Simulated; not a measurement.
Spin states of [HgCl]+ ([Cl][Hg+]). Each multiplicity (1, 3) was relaxed separately from this start (or a copy with other small noise):

```xyz
2

Hg    -0.6365    -0.6698    -0.6380
Cl     0.6365     0.6698     0.6380
```

Charge 1. Energies are electronic, without zero-point terms. Only these multiplicities were tried. The multiplicity alone is fixed; the spatial state is the one that the search reached.

### Question
Give the order of the spin states from PBE0/def2-TZVP with def2 ECPs (unrestricted).

### Answer
Singlet < triplet. The singlet lies lowest; the triplet follows 28.0 kcal/mol above it.

```
state    ΔE (kcal/mol)  <S²>  point group     bonding  Hessian
-------  -------------  ----  -----------  ----------  -------
singlet            0.0  0.00          C∞v  same bonds  minimum
triplet           28.0  2.01          C∞v  same bonds  minimum
```

- singlet: Bonds (Å): Hg1–Cl2 2.239.
- triplet: Distances (Å): Hg1–Cl2 2.737.

Spin–orbit coupling is left out, which matters for heavy atoms.
